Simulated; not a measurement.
Consider the formal exchange of groups at the Si–C bond: `CC([SiH3])[SiH2]F` + `O/C=C/[SiH3]` → `O/C=C/[SiH2][SiH3]` + `CC[SiH2]F`.

Computed with an electronic-structure code on PBE0-D4/def2-TZVP structures; ΔE is electronic, products minus reactants. CCSD(T)/CBS is the MP2 limit (def2-TZVPP, def2-QZVPP) plus CCSD(T) − MP2 in def2-TZVPP, frozen cores. This one scheme is used for every species. Double bonds are as drawn, so ΔE can hold a change between cis and trans. Functionals use def2-TZVPP. One conformer a species, not always the lowest.

`CC([SiH3])[SiH2]F`:

Z-matrix (Å, degrees):
```
C
C 1 1.537
H 1 1.093 2 111.6
H 1 1.094 2 111.2 3 -119.9
H 1 1.093 2 111.5 3 120.4
Si 2 1.881 1 111.1 3 -176.9
Si 2 1.857 1 111.9 3 57.4
H 2 1.099 1 110.0 3 -60.3
H 6 1.488 2 110.1 1 -61.8
H 6 1.488 2 109.5 1 57.2
H 6 1.488 2 111.2 1 177.7
F 7 1.606 2 109.4 1 -56.2
H 7 1.485 2 110.9 1 61.5
H 7 1.484 2 111.6 1 -174.8
```

`O/C=C/[SiH3]`:

Z-matrix (Å, degrees):
```
Si
C 1 1.844
H 1 1.489 2 111.7
H 1 1.489 2 111.7 3 -119.9
H 1 1.488 2 108.5 3 120.1
C 2 1.334 1 121.6 3 -120.1
H 2 1.090 1 120.0 3 59.9
O 6 1.345 2 127.2 1 180.0
H 6 1.086 2 122.5 1 0.0
H 8 0.964 6 109.2 2 0.0
```

`O/C=C/[SiH2][SiH3]`:

Cartesian coordinates in Å:
```
O 2.026 -1.502 -1.973
C 0.937 -1.313 -1.196
C 0.958 -0.557 -0.100
Si -0.554 -0.281 0.921
Si -1.173 1.979 0.934
H 1.808 -2.083 -2.705
H 0.032 -1.822 -1.525
H 1.900 -0.081 0.163
H -1.666 -1.092 0.345
H -0.349 -0.713 2.333
H -0.042 2.822 1.412
H -1.536 2.427 -0.439
H -2.339 2.216 1.830
```

`CC[SiH2]F`:

Cartesian coordinates in Å:
```
C 0.638 0.031 -1.269
C -0.389 0.538 -0.258
Si -0.336 -0.344 1.378
F -0.619 -1.908 1.148
H 0.485 -1.027 -1.493
H 0.576 0.580 -2.212
H 1.658 0.141 -0.891
H -0.237 1.606 -0.055
H -1.404 0.451 -0.662
H 1.006 -0.233 2.007
H -1.378 0.164 2.308
```

(1) Is it downhill or uphill in electronic energy at CCSD(T)/CBS, and by how much? (Best estimate.)

(2) What do these levels give: PBE-D4, r2SCAN-D4, ωB97X-V, B2PLYP, PBE, r2SCAN, PBE0, MP2/def2-TZVPP, SCS-MP2/def2-TZVPP, HF/def2-QZVPP, SCS-MP2/def2-QZVPP, MP2/CBS(def2)? (An estimate is asked.)

Largest T1 diagnostic among the species: 0.013.

Answers

(1) Computed: Uphill: ΔE = +4.4 kJ/mol.

(2) Computed: PBE-D4 -8.2, r2SCAN-D4 -1.2, ωB97X-V 2.4, B2PLYP 1.8, PBE -11.6, r2SCAN -1.9, PBE0 -7.8, MP2/def2-TZVPP 12.3, SCS-MP2/def2-TZVPP 10.8, HF/def2-QZVPP 3.9, SCS-MP2/def2-QZVPP 10.3, MP2/CBS(def2) 11.6 kJ/mol.

From PBE to PBE0 (25 % exact exchange), in def2-TZVPP and without D4, ΔE moves by +3.8 kJ/mol. The D4 term adds +5.4 kJ/mol with B3LYP and +2.8 kJ/mol with PBE0; it sums over pairs of atoms, weighted by their polarisabilities, and B3LYP, whose exchange is more repulsive, gets the larger term.

B3LYP here is the variant with VWN-RPA as its local correlation; programs differ in this.

Wall times of runs on species here (10 to 14 atoms): PBE-D4/def2-TZVPP single point (4 runs), 1.2 to 3.8 s each on 2 to 4 threads; r2SCAN-D4/def2-TZVPP single point (4 runs), 2 to 7.5 s each on 2 to 4 threads; wB97X-V/def2-TZVPP single point (4 runs), 3.4 to 12 s each on 2 to 4 threads; MP2/def2-QZVPP single point (3 runs), 8.5 to 41 s each on 2 to 4 threads; CCSD(T)/def2-QZVPP single point, 43 s on one NVIDIA H100 GPU, with 2 threads; CCSD(T)/def2-TZVPP single point (4 runs), 7.5 s to 17 min each on 2 to 4 threads, plus one NVIDIA H100 GPU for one of the runs. They ran on various AMD EPYC, Arm Neoverse and Intel Xeon processors. The hosts and some GPUs were shared with other jobs. The program was a development build.
